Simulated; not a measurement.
Molecule: PH, net charge 0, triplet state. SMILES: [PH]
Structure (B3LYP-D3(BJ)/def2-TZVP minimum search):
```xyz
2

P      0.0000     0.0000    -0.0893
H      0.0000     0.0000     1.3392
```
Charge 0, spin multiplicity 3.

Property: vertical singlet-triplet gap (E(singlet) - E(triplet); the singlet is one closed-shell determinant, which may describe it poorly; each state is the SCF solution reached for its spin; for the singlet the Hartree-Fock reference is unstable and T1 is 0.013), in kcal/mol. Frozen core in correlated methods unless marked; unrestricted references for open shells; no spin-orbit coupling. No relativistic terms. CBS marks a two-point X^-3 extrapolation of the correlation energy; Hartree-Fock from the larger set.

CCSD(T)/CBS(aug-cc-pV(T+d)Z,aug-cc-pV(Q+d)Z) gives 26.5 kcal/mol.

Another calculation gave 32.6 kcal/mol. Which level was it?
A. B2PLYP/def2-TZVPD
B. wB97M-V/def2-TZVPD
C. r2SCAN/def2-TZVPD
D. PBE0/def2-TZVPD

A, B2PLYP/def2-TZVPD. The others give 36.5 (PBE0), 28.0 (wB97M-V), 40.5 (r2SCAN) kcal/mol.
